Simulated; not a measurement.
Ionisation ladder of plutonium, from Pu88+ to Pu93+. Each ion is in the ground configuration listed by NIST, and IE = E(next ion) - E(this ion), with E = 0 for the bare nucleus. All-electron calculation, scalar-relativistic Kohn-Sham, exchange-only LDA, spin-polarised, spherical densities, point nucleus; open shells are filled with parallel spins first (spin-orbit coupling, left out, can overturn this in heavy ions). Program: a radial shooting solver on a logarithmic mesh with Libxc functionals.

species  configuration  E (hartree)  IE, Delta-SCF (eV)  -e(HOMO) (eV)   HOMO  <r> HOMO (bohr)  IE, NIST (eV)    kind  error (eV)
Pu88+     [He] 2s2 2p2  -14868.0161               29517          29304  2p up           0.0500          32800  theory     -3283.2
Pu89+     [He] 2s2 2p1  -13783.2945               29960          29752  2p up           0.0498          33400  theory     -3440.1
Pu90+         [He] 2s2  -12682.2880               34273          34103     2s           0.0536          34100  theory      +173.5
Pu91+         [He] 2s1  -11422.7613               34744          34568  2s up           0.0534          34626  theory      +118.0
Pu92+             [He]  -10145.9518              137044         136340     1s           0.0131         136305  theory      +738.8
Pu93+              1s1   -5109.6821              139042         138331  1s up           0.0131         138640  theory      +401.3

Reference values: NIST Atomic Spectra Database (exp. = measured, semi-emp. = semi-empirical, theory = theoretical value adopted there). Errors are taken from the NIST values before rounding. The ionisation energy per charge of the ion left behind rises most, in proportion, at Pu92+ ([He]), from 377.65 to 1473.6 eV. Open shells are spherical and high-spin; term and fine-structure splittings are not resolved. Spin-orbit splitting is averaged out at the scalar-relativistic level. Nuclear size, the Breit interaction and QED, all absent here, shift the 1s and 2s values of heavy ions.

Run times: 6 timed runs behind this needed 0.02 to 0.07 s of wall time each (median 0.04 s), on one thread (processor not recorded).
